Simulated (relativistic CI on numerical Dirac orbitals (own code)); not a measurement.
Level scheme of Cm70+

These numbers are calculated, not measured: Dirac-Coulomb-Breit CI, separate exchange-only KLI orbitals for each configuration, model QED (radiative potential, 1s self-energy scaled to tabulated hydrogen-like ionisation energies), unscaled Slater integrals (own radial code, finite nucleus).

Configuration list (outside the closed core [Ne]): 3s2.3p6.3d8, 3s2.3p5.3d9, 3s2.3p4.3d10, 3s.3p6.3d9, 3p6.3d10, 3s.3p5.3d10, 3s2.3p6.3d7.4s, 3s2.3p6.3d7.4p, 3s2.3p4.3d9.4s, 3s2.3p6.3d7.4d, 3s2.3p5.3d8.4s, 3s2.3p4.3d9.4p, 3s2.3p6.3d7.4f, 3s2.3p4.3d9.4d, 3s2.3p5.3d8.4p, 3s2.3p6.3d6.4s2, 3s.3p5.3d9.4s, 3s2.3p5.3d8.4d, 3s2.3p6.3d6.4s.4p, 3s.3p5.3d9.4p, 3s2.3p5.3d8.4f, 3s.3p6.3d8.4s, 3s2.3p6.3d7.5s, 3s2.3p6.3d6.4s.4d, 3s.3p5.3d9.4d, 3s2.3p6.3d6.4p2, 3s2.3p5.3d7.4s2, 3s2.3p6.3d7.5p, 3p6.3d9.4s, 3s2.3p6.3d6.4p.4d, 3s.3p6.3d8.4p, 3s2.3p6.3d7.5d, 3s2.3p5.3d7.4s.4p, 3s2.3p6.3d7.5f, 3p6.3d9.4p, 3s2.3p6.3d7.5g. Levels of other configurations are missing.

The lowest level is 3s2.3p6.3d8 3F_4, with 83 % of that term; Hund's rules for 3s2.3p6.3d8 give 3F with J = 4, in agreement.

```csv
No.,Configuration,Term,J,E (Ry),%,Lifetime (s)
1,3s2.3p6.3d8,3F,4,0.000,83,
2,3s2.3p6.3d8,1D,2,0.969,48,8.76e+00
3,3s2.3p6.3d8,1S,0,3.178,55,3.39e-02
4,3s2.3p6.3d8,3F,3,16.972,100,6.78e-09
5,3s2.3p6.3d8,3P,2,17.986,51,1.20e-08
6,3s2.3p6.3d8,1G,4,18.406,83,2.64e-08
7,3s2.3p6.3d8,3P,1,18.591,100,9.34e-09
8,3s2.3p6.3d8,3F,2,34.683,64,4.56e-09
9,3s2.3p6.3d8,3P,0,37.256,55,3.98e-09
10,3s2.3p5.3d9,3F°,4,55.098,100,7.03e-13
11,3s2.3p5.3d9,1D°,2,56.139,50,3.20e-13
12,3s2.3p5.3d9,3D°,3,57.795,75,1.62e-13
13,3s2.3p5.3d9,1P°,1,58.956,57,2.22e-13
14,3s2.3p5.3d9,3D°,2,73.609,54,2.37e-13
15,3s2.3p5.3d9,3P°,0,74.474,100,2.55e-13
16,3s2.3p5.3d9,3P°,1,74.561,50,2.28e-13
17,3s2.3p5.3d9,3F°,3,74.564,55,2.40e-13
18,3s2.3p4.3d10,3P,2,113.457,67,1.17e-13
19,3s2.3p4.3d10,1S,0,115.656,65,1.10e-13
20,3s2.3p5.3d9,3P°,2,143.200,48,2.24e-14
21,3s2.3p5.3d9,3F°,3,143.831,41,2.11e-14
22,3s2.3p5.3d9,3F°,2,158.548,74,4.64e-14
23,3s2.3p5.3d9,3D°,1,162.034,49,1.88e-14
24,3s.3p6.3d9,3D,3,169.535,100,2.13e-14
25,3s.3p6.3d9,1D,2,170.786,54,2.15e-14
26,3s.3p6.3d9,3D,1,186.859,100,2.19e-14
27,3s.3p6.3d9,3D,2,187.422,54,2.50e-14
28,3s2.3p4.3d10,3P,1,199.372,100,1.95e-14
29,3s2.3p4.3d10,1D,2,200.839,65,1.66e-14
30,3s.3p5.3d10,3P°,2,224.887,100,3.48e-14
31,3d7(4F).4s,5F,5,226.632,53,3.90e-11
32,3d7(4F).4s,3F,4,227.009,43,8.14e-12
33,3d7(2P).4s,3P,2,228.139,51,1.49e-11
34,3d7(2P).4s,1P,1,228.288,32,9.52e-12
35,3s.3p5.3d10,1P°,1,228.638,64,1.61e-14
36,3d7(2D).4s,3D,3,228.944,53,1.20e-11
37,3d7(2D).4s,1D,2,229.170,31,7.05e-12
38,3d7(2G).4p,3F°,4,237.790,34,9.24e-12
39,3d7(4F).4p,3G°,5,237.943,37,1.18e-11
40,3d7(2P).4p,3P°,1,239.228,30,8.95e-12
41,3d7(2P).4p,3D°,2,239.289,29,1.18e-11
42,3d7(2D).4p,3P°,2,240.054,28,6.37e-12
43,3d7(2D).4p,3F°,3,240.145,27,8.16e-12
44,3d7(4F).4s,5F,4,243.783,72,2.81e-11
45,3d7(4F).4s,3F,3,244.030,46,1.06e-11
46,3d7(4F).4s,5F,5,244.362,40,2.53e-11
47,3d7(4F).4s,3F,4,244.620,39,9.64e-12
48,3d7(4P).4s,5P,2,244.965,33,1.39e-11
49,3d7(2D).4s,3D,1,244.967,27,1.75e-11
50,3d7(4P).4s,5P,3,245.093,53,2.89e-11
51,3d7(2H).4s,3H,6,245.203,100,2.05e-11
52,3d7(2P).4s,3P,1,245.305,48,1.03e-11
53,3d7(2H).4s,1H,5,245.426,59,1.03e-11
54,3d7(2P).4s,3P,0,245.456,100,8.18e-12
55,3d7(4P).4s,3P,2,245.470,46,7.60e-12
56,3d7(2F).4s,3F,4,246.154,64,1.53e-11
57,3d7(2F).4s,3F,3,246.233,46,1.31e-11
58,3d7(2F).4s,1F,3,246.572,40,1.14e-11
59,3d7(2F).4s,3F,2,246.610,58,1.08e-11
60,3d7(2D).4s,3D,1,248.524,89,1.00e-11
61,3d7(2D).4s,3D,2,248.624,53,7.33e-12
62,3d7(4F).4p,5F°,3,254.990,30,8.89e-14
63,3d7(4F).4p,5G°,4,255.004,35,3.50e-13
64,3d7(2H).4p,3I°,5,255.564,28,4.11e-13
65,3d7(4F).4p,5D°,4,255.702,24,3.67e-14
66,3d7(2D).4p,3F°,2,256.067,31,2.25e-13
67,3d7(2D).4p,3D°,1,256.072,38,1.81e-13
68,3d7(4P).4p,5P°,2,256.170,21,5.03e-13
69,3d7(2P).4p,3P°,0,256.240,43,1.20e-11
70,3d7(2H).4p,3I°,6,256.352,39,1.31e-11
```

Energies count from the lowest computed level; ° marks odd parity; lifetimes are radiative, by E1, M1, E2, M2 decay to levels of this space only. Percentages are summed over parent terms; the parents shown are those of the largest component, closed shells are left out there.

The mean weight of the leading LS term, summed over parents, in these 70 levels is 56 %, and that of the leading jj configuration (from the same eigenvectors) 100 %, so jj coupling describes them better and the LS labels are nominal.

At this charge energies of transitions that change n are usually good to better than 1 %, and those within a shell (Δn = 0) to a few per cent.

LS names give the leading component of a level, which can be under half, so a name can repeat, a term be missing and a line seem to break the LS rules.

The run behind this took 8.8 s of wall time on one thread (processor not recorded).
